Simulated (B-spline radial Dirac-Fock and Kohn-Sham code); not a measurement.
**Magnetic form factor of the 5f shell of Es¹⁰⁺**

System: the Es¹⁰⁺ ion, configuration [Xe] 4f14 5d10 5f7 6s2 6p2.

Model: Dirac-Fock densities. Program: a radial atomic solver. ⟨j_K⟩ is the integral of the 5f radial density with the spherical Bessel function j_K(4πsr), s = sin θ/λ.

```
s (Å⁻¹)     ⟨j0⟩     ⟨j2⟩    ⟨j4⟩    ⟨j6⟩
      0   1.0000   0.0000  0.0000  0.0000
   0.07   0.9640   0.0143  0.0001  0.0000
   0.08   0.9533   0.0185  0.0001  0.0000
    0.1   0.9279   0.0284  0.0003  0.0000
   0.13   0.8811   0.0463  0.0009  0.0000
   0.16   0.8253   0.0671  0.0020  0.0000
    0.2   0.7402   0.0976  0.0045  0.0001
   0.25   0.6234   0.1365  0.0099  0.0005
   0.31   0.4800   0.1783  0.0201  0.0014
   0.38   0.3248   0.2134  0.0369  0.0039
   0.47   0.1647   0.2305  0.0628  0.0100
   0.59   0.0332   0.2093  0.0957  0.0237
   0.73  -0.0234   0.1496  0.1178  0.0440
   0.91  -0.0170   0.0705  0.1144  0.0663
   1.14   0.0172   0.0110  0.0793  0.0758
   1.41   0.0342  -0.0057  0.0352  0.0627
```

Radial moments of the shell: ⟨r²⟩ = 1.013, ⟨r⁴⟩ = 1.647, ⟨r⁶⟩ = 3.972 in powers of bohr.

Values without a named source are computed, but for edge energies of neutral atoms, which are taken from tables.
